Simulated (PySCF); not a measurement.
**Vertical excitation energies**

Compound: C₅H₁₂Si₂.
Geometry (GFN2-xTB, Å), atoms numbered from 1 in this order:
```xyz
19
C5H12Si2 angstrom
Si     2.5887    1.2589   -0.2241
C      0.7220    1.4712   -0.3171
C     -0.2228    0.5488   -0.0867
Si    -2.0518    1.0260   -0.2093
C      0.1547   -0.8235    0.2954
C     -0.4627   -2.0120   -0.3975
C     -0.7928   -1.7316    1.0300
H      3.0121    0.9245    1.1409
H      3.0454    0.2018   -1.1331
H      3.2068    2.5279   -0.6162
H      0.3839    2.4622   -0.5990
H     -2.1498    2.2793   -0.9575
H     -2.8460    0.0060   -0.9015
H     -2.5985    1.2136    1.1396
H      1.2045   -0.9284    0.5488
H     -1.2186   -1.8265   -1.1446
H      0.1778   -2.8504   -0.6270
H     -0.3836   -2.3794    1.7911
H     -1.7791   -1.3591    1.2603
```

Method: TDDFT PBE0/def2-SVPD, vertical, gas phase, core orbitals frozen in the response (PySCF).

| state | E (eV) | E (kJ/mol) | λ (nm) | f | main configurations (H = HOMO, L = LUMO) |
| --- | --- | --- | --- | --- | --- |
| S1 | 5.78 | 557 | 214.7 | 0.262 | H→L (69%), H-1→L (28%) |
| S2 | 5.89 | 568 | 210.7 | 0.134 | H-1→L (69%), H→L (28%) |
| S3 | 6.58 | 635 | 188.5 | 0.0031 | H→L+1 (92%) |
| S4 | 6.74 | 651 | 183.9 | 0.0016 | H-2→L (97%) |
| S5 | 6.89 | 665 | 179.9 | 0.0003 | H→L+2 (76%), H→L+5 (10%) |
| S6 | 6.96 | 671 | 178.2 | 0.0007 | H→L+3 (76%), H→L+4 (14%) |
| S7 | 7.08 | 683 | 175.1 | 0.0034 | H→L+4 (62%), H→L+5 (17%), H→L+3 (11%) |
| S8 | 7.22 | 697 | 171.8 | 0.0041 | H→L+5 (65%), H→L+4 (18%), H→L+2 (14%) |

Triplets (Tamm–Dancoff): T1 3.75 eV, H→L (92%); T2 5.26 eV, H-1→L (97%); T3 6.48 eV, H-2→L (79%), H→L+1 (15%).

The lowest singlet comes at 215 nm (557 kJ/mol) in the ultraviolet; it is strong; its leading configuration is HOMO→LUMO (69%). The lowest level is also the most intense of those listed (f = 0.262). Löwdin shares by element: HOMO carbon 74% or more (atoms not listed hold the other 26%); LUMO carbon 57% or more, silicon 20% (atoms not listed hold the other 24%). Of the 8 states listed, 2 reach f = 0.01 and 1 stays under 0.0005. The listed states span 1.44 eV, and the widest gap between neighbours is 0.69 eV (S2 to S3). The oscillator strengths of these states sum to 0.410; summed over the whole spectrum of an exact calculation they would give the number of electrons, 70 (Thomas–Reiche–Kuhn). Singlets were solved by full linear response, triplets in the Tamm–Dancoff approximation.

Time: 82 s of wall time; peak memory 1.0 GiB. Hardware: one thread of an Arm Neoverse N1, shared host with 64 logical CPUs at a one-minute load of 58.

One conformer stands for the species.
